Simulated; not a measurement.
Reactions of `CO[SiH2]BO`.

Gas-phase electronic energies from the program, PBE0-D4/def2-TZVP geometries. CBS: MP2 limit from def2 TZ/QZ plus the TZ coupled-cluster correction, frozen cores. This one scheme is used for every species. For Ga outer-core shells are correlated without core-valence functions, which leaves a few kJ/mol of doubt a bond. Scalar relativity is left out up to krypton. One conformer a species, not always the lowest. Close contacts that the SMILES don't draw, and that count in the energies: Ga···O 2.21 Å in `OB[NH][GaH2]`.

(1) Order these by ΔE at CCSD(T)/CBS, lowest first. (An estimate is asked.)
A. `CO[SiH2]BO` + `FCCCl` → `CO[SiH2]CF` + `OBCCl`
B. `CO[SiH2]BO` + `N[SiH2]F` → `CO[SiH2]N[SiH2]F` + `BO`
C. `CO[SiH2]BO` + `[NH2][GaH2]` → `OB[NH][GaH2]` + `CO[SiH3]`
D. `CO[SiH2]BO` + `F[SiH3]` → `OB[SiH2][SiH2]F` + CH₃OH
E. `CO[SiH2]BO` + `FBS` → `OBBS` + `CO[SiH2]F`
F. `CO[SiH2]BO` → `COBO` + `[SiH2]`
G. `CO[SiH2]BO` + `C[Si]O` → `C[SiH2]BO` + `CO[Si]O`
H. `CO[SiH2]BO` + `C=CCF` → `B[SiH2]OC` + `C=CC(O)F`

Largest T1 diagnostic: 0.016, for `OBBS`.

Results:

(1) C (-117.4 kJ/mol), B (-90.3 kJ/mol), G (-63.7 kJ/mol), A (-44.0 kJ/mol), E (-27.6 kJ/mol), D (+89.2 kJ/mol), F (+164.3 kJ/mol), H (+190.6 kJ/mol).

Wall times of runs on species here (3 to 14 atoms): PBE0-D4/def2-TZVP relaxation (24 runs), 1.3 to 53 s each on 2 to 4 threads, plus one NVIDIA H100 GPU for one of the runs; PBE0-D4/def2-TZVP vibrational analysis (18 runs), 0.9 s to 2.9 min each on 2 to 4 threads. They ran on various AMD EPYC and Arm Neoverse processors (where recorded). Some hosts and some GPUs were shared, and the program was a development build.
